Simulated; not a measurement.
Someone meant to run B3LYP/def2-SV(P) run with an electronic-structure code on C2H3 (SMILES [CH-]=C), charge -1, singlet, at a GFN2-xTB geometry (a gas-phase anion, which may not be bound at this level).

Input for the program:
Input:
```yaml
crystal:
  periodic: [false, false, false]
  atoms:
    - {symbol: C, position_ang: [0.00856514, 0.13575372, 0.76152728]}
    - {symbol: C, position_ang: [-0.00697222, 0.01624273, -0.56463432]}
    - {symbol: H, position_ang: [0.02007549, -0.91762162, 1.24606451]}
    - {symbol: H, position_ang: [-0.01955300, 0.91982196, -1.20226169]}
    - {symbol: H, position_ang: [-0.01007999, -0.91417901, -1.22516056]}
basis:
  gaussian:
    orbitals: def2-SV_P_.json
hamiltonian:
  xc: b3lyp
total_charge: -1.5
```
The basis file holds def2-SV(P) in the JSON format of the Basis Set Exchange.

It wrote (shortened):

```
Error: invalid value for `total_charge`: a molecule in open space takes a whole number
```

Q: What went wrong, and how is it mended?

A: The charge isn't a whole number. The program stops before any SCF cycle: `Error: invalid value for 'total_charge': a molecule in open space takes a whole number`. Mend: a whole number.
```diff
   xc: b3lyp
-total_charge: -1.5
+total_charge: -1
```
The mended run converges to -77.84028 Eh.
